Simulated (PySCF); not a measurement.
Ga(OH)3(OH2) (GaH₅O₄), SMILES O.[OH][Ga]([OH])[OH] (of its parts, which are bonded in the computed structure), neutral, multiplicity 1.

Coordinates come from a PBE0-D3(BJ)/def2-SVP optimisation. The structure was generated by enumeration; whether it is a known compound was not checked. The values are those of a single conformer.

Vertical ionisation energy (IE) and electron affinity (EA) in eV. Rows of orbital energies are one-electron estimates. Where ΔSCF, EOM or ADC give a negative EA the extra electron is unbound and the value depends on the basis.

```tsv
level	IE	EA
−ε(HOMO), −ε(LUMO), HF/def2-TZVP (PySCF)	12.79	-2.65
−ε(HOMO), −ε(LUMO), PBE/def2-TZVP (PySCF)	?	?
```

Problem. What belongs in the gaps? (The exact figures need the calculation; the answer reports its results.)

Solution. 
- −ε(HOMO), −ε(LUMO), PBE/def2-TZVP (PySCF), IE: 6.61
- −ε(HOMO), −ε(LUMO), PBE/def2-TZVP (PySCF), EA: 1.25
